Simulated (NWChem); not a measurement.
Two isomers of C4H5FO, each optimised at PBE0/def2-SVP with NWChem. Flexible species stand in one conformer each, which need not be the lowest. 

A: O1CC(=C1F)C
B: C(/OC=C)=C\F

**Question.** Which is lower in energy, by how much, and how do their other properties compare?

**Answer.** A is lower by 11.1 kcal/mol in electronic energy; with zero-point energies, B − A = 10.2 kcal/mol.
|  | A | B |
|---|---|---|
| highest occupied level (eV) | -6.30 | -6.56 |
| orbital gap (eV) | 7.58 | 6.56 |
| dipole (D) | 2.24 | 1.18 |
| highest harmonic frequency (cm⁻¹) | 3166 | 3309 |
| zero-point energy (kcal/mol) | 52.8 | 51.9 |
